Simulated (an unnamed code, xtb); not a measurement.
# Isomers of C2H9ClGeSi in order of energy

4 gas-phase structures of C2H9ClGeSi, from a drawn sample of its isomers (lower ones may exist). Each was relaxed with GFN2-xTB; where two conformers were screened, the lower at r2SCAN-D4/def2-SVP is listed:

A. `[CH3][Ge@H]([Cl])[CH2][SiH3]`, a singlet
B. `[CH3][GeH2][CH2][SiH2]Cl`, a singlet
C. `CC[SiH2][GeH2][Cl]`, a singlet
D. `Cl[SiH2]C[CH2][GeH3]`, a singlet

Question: Estimate their order in r2SCAN-D4/def2-SVP energy at these geometries, lowest first.

Answer: Calculated order at r2SCAN-D4/def2-SVP: B (0.0), A (2.3), C (7.7), D (11.2) kcal/mol.

Energies above the lowest of each column, in kcal/mol; the last columns are at B3LYP/def2-SVP geometries:

```csv
structure,GFN2-xTB,HF/STO-3G,r2SCAN-D4/def2-SVP,B3LYP/def2-SVP,CCSD(T)/def2-SVP + ΔMP2/def2-TZVPP
B,13.7,1.3,0.0,0.0,0.0
A,8.9,0.0,2.3,2.1,3.0
C,0.0,2.6,7.7,5.6,11.2
D,13.6,9.8,11.2,9.8,12.8
```

CCSD(T)/def2-SVP + ΔMP2/def2-TZVPP puts B lowest; GFN2-xTB picks C, HF/STO-3G picks A. Flexible structures stand in one conformer each, not always the lowest. The ΔMP2 step shifts differences by up to 3.8 kcal/mol, which makes them less sure. ΔMP2 is the change of the MP2 energy from the smaller to the larger basis.

Over these structures GFN2-xTB departs from r2SCAN-D4/def2-SVP by 6.4 kcal/mol on average once a common shift is removed. The r2SCAN-D4/def2-SVP energy: about 0.65 s on a shared host (unnamed code).

Hardware used for the timed runs behind this: 4 threads of AMD EPYC 9R45 (Zen 5). The machines were shared with other jobs.
